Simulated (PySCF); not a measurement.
Compound: TiCp*Me3, C13H24Ti (singlet state).
Cartesian coordinates in Å at the PBE0-D3(BJ)/def2-SVP level; atoms count from 1:
```xyz
38
C13H24Ti angstrom
Ti     0.0287    0.0029   -1.0505
C      2.6569   -0.0606    1.2022
C      1.1765   -0.0258    1.0216
C      0.3654    1.1426    0.9904
C      0.8820    2.5436    1.0022
C     -0.9969    0.7388    0.9481
C     -2.1901    1.6347    0.9960
C     -1.0301   -0.6877    0.9486
C     -2.2640   -1.5269    0.9907
C      0.3114   -1.1557    0.9909
C      0.7613   -2.5791    1.0140
H      2.9129   -0.0590    2.2756
H      3.1474    0.8107    0.7468
H      3.1033   -0.9619    0.7598
H      0.0960    3.2679    0.7508
H      1.7046    2.6802    0.2830
H      1.2735    2.8111    1.9979
H     -3.0427    1.2071    0.4495
H     -2.5160    1.7944    2.0378
H     -1.9803    2.6202    0.5588
H     -3.0860   -1.0723    0.4195
H     -2.6158   -1.6515    2.0290
H     -2.0904   -2.5288    0.5755
H     -0.0516   -3.2661    0.7435
H      1.1157   -2.8636    2.0188
H      1.5931   -2.7546    0.3145
C      1.9496   -0.0162   -1.8531
H      1.7725   -0.0056   -2.9457
H      2.5217   -0.9253   -1.6054
H      2.5562    0.8669   -1.5946
C     -0.8930    1.6278   -1.9664
H     -0.6333    1.5061   -3.0354
H     -0.5469    2.6199   -1.6351
H     -1.9907    1.5820   -1.8716
C     -0.9007   -1.6184   -1.9661
H     -1.9969   -1.5907   -1.8532
H     -0.5329   -2.6078   -1.6497
H     -0.6599   -1.4841   -3.0380
```

Computed, not measured: PBE0-D3(BJ)/def2-SVP geometry optimisation, gas phase in PySCF 2.14.0.

Question: Which atoms are bound to Ti1, and at what distances?

Answer: 8 atoms: C31 2.081 Å, C35 2.081 Å, C27 2.082 Å, C4 2.362 Å, C6 2.364 Å, C10 2.364 Å, C8 2.365 Å, C3 2.369 Å. The nearest atom not counted as bound is H28, at 2.58 Å (others tie with it).

Question: List the angles at Ti1, the widest 15.

Answer: 
| angle | degrees | distance of the outer atoms (Å) |
| --- | --- | --- |
| C4–Ti1–C35 | 145.1 | 4.24 |
| C10–Ti1–C31 | 144.7 | 4.24 |
| C8–Ti1–C27 | 137.4 | 4.14 |
| C6–Ti1–C27 | 136.8 | 4.14 |
| C3–Ti1–C31 | 127.5 | 3.99 |
| C3–Ti1–C35 | 126.3 | 3.97 |
| C6–Ti1–C35 | 114.9 | 3.75 |
| C8–Ti1–C31 | 113.7 | 3.73 |
| C27–Ti1–C31 | 104.3 | 3.29 |
| C27–Ti1–C35 | 103.6 | 3.27 |
| C10–Ti1–C27 | 102.6 | 3.47 |
| C31–Ti1–C35 | 102.5 | 3.25 |
| C4–Ti1–C27 | 101.9 | 3.46 |
| C4–Ti1–C31 | 93.8 | 3.25 |
| C10–Ti1–C35 | 93.0 | 3.23 |

Question: Describe the arrangement about Ti1 in numbers.

Answer: Angles from 35.0° to 145.1°. Some of the bound atoms are bonded to each other. The Ti–C distances aren't all alike: 2.081 to 2.369 Å.

Question: What are the other bond lengths?

Answer: C2–C3 and 4 like bonds 1.493 Å; C3–C4 and 4 like bonds 1.423 Å. (A selection.)

Question: Give some angles away from the centre.

Answer: Ti1–C3–C2 125.9°, Ti1–C3–C4 72.2°, C2–C3–C4 126.0°, C4–C3–C10 107.8°, Ti1–C4–C3 72.8°, Ti1–C4–C5 120.6°, C5–C4–C6 126.7°, Ti1–C6–C7 124.1°.

Point group: near Cs, missed by 0.11 Å at most; the miss may be what the optimiser left on a soft mode. Charge 0, singlet. PBE0-D3(BJ)/def2-SVP frequencies: not computed here.

Time and hardware: the PBE0-D3(BJ)/def2-SVP geometry optimisation behind this (38 atoms in its input) took 15 min on 2 threads of Intel Xeon at 2.6 GHz, with a peak memory of 3.5 GiB. The host was shared with other jobs, which can slow a run.
